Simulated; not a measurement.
Isoelectronic series with 72 electrons, all held in the configuration [Xe] 4f14 5d4, which need not be the ground one along the series. Method: Dirac Kohn-Sham, BLYP, spin-unpolarised, spherical densities, finite nucleus; open shells fill j = l - 1/2 first; Fermi nuclear charge, rms radius of each element as measured or else 0.836 A^(1/3) + 0.57 fm; computed with a radial shooting solver on a logarithmic mesh with Libxc functionals. Total energies (hartree) and orbital eigenvalues (hartree):

ion,E (hartree),5d3/2,5p3/2,5p1/2
Lr31+,-37318.4267,-35.52406,-40.48496,-45.62733
Db33+,-39239.6584,-39.32844,-44.54249,-50.43482
Bh35+,-41234.3721,-43.31009,-48.77862,-55.51179
Mt37+,-43305.6318,-47.46941,-53.19385,-60.86914
Rg39+,-45458.5324,-51.80674,-57.78863,-66.51969
Mc43+,-50028.6571,-61.01747,-67.51913,-78.76024

Estimate the row of Ts45+.

Answer. E (hartree) -52457.1924; 5d3/2 -65.89201; 5p3/2 -72.65615; 5p1/2 -85.38573.

Time and hardware: 7 timed runs behind this needed 0.15 to 0.17 s of wall time each (median 0.16 s), on one thread (processor not recorded).
